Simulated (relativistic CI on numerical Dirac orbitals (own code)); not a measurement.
Radial Dirac CI calculation of Cf IV: levels, rates and radial parameters.

Command:

```sh
python run_levels.py task.json out
```

Input:

```
atom Cf  Z=98  charge=3  electrons=95
nucleus A=251  rms_radius_fm=5.8435
hamiltonian dirac-coulomb  breit=on  qed=on  c_scale=1
orbitals kli  potential=per-configuration
slater_scale 0.85
correlation p86
mixing on
configurations
  [Rn] 5f9
  [Rn] 5f8 6d
  [Rn] 5f8 7s
  [Rn] 5f8 7p
  [Rn] 5f8 5g
  [Xe] 4f14 5d10 5f11 6s2 6p4
  [Xe] 4f14 5d10 5f10 6s2 6p5
  [Rn] 5f7 7s2
  [Rn] 5f8 6f
end
```

Hardware: one thread of Intel Xeon Platinum 8488C, on a shared host. Rates were computed among at most 500 levels.

Question: How large is the problem, and how long does it take?

Answer: 14714 determinants at the lowest M give 14714 levels; 93 SCF iterations in all; about 64 s of CPU and 0.78 GiB at the peak.
